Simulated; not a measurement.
Coupled-cluster diagnostics for the cluster Ti₂O₂.

Geometry of the singlet (PBE-D4/def2-SVP):

```xyz
4

Ti    0.0985   -0.8484    0.9519
Ti   -0.4515    0.8358   -0.8562
O    -0.0076   -0.9141   -0.8482
O     0.3605    0.9267    0.7525
```

Correlated methods freeze 12 core orbitals; core or outer-core shells of Ti are correlated, in sets that lack core-valence functions. No other spin state of charge 0 was run. The geometry of the singlet was relaxed on an unsound state (an occupied level 0.14 eV above an empty one). Another isomer (triplet) lies 0.99 eV lower at PBE0-D4/def2-TZVP; other spin states weren't run for this one.

Problem. Estimate the CCSD(T) correlation energy, the shares of MP2 and (T), T1 and the reference's ⟨S²⟩ for: charge 0, singlet, own geometry in def2-TZVPP; and the rough time on 4 threads of Arm Neoverse V1 on a shared host.

Solution. 
```tsv
state	basis	correlation (eV)	MP2 share (%)	(T) share (%)	T1	⟨S²⟩ (pure)	wall time	remarks
charge 0, singlet, own geometry	def2-TZVPP	-37.124	94.0	6.3	0.045	0.00 (0.00)	74 s	restricted SCF unstable
```
Customary marks for T1 are 0.02 (closed shells), 0.045 (open shells) and about 0.05 (3d metals). T1 exceeds 0.02 in 1 of 1 rows and 0.045 in 0; the higher it lies, the less the single-reference result can be trusted.
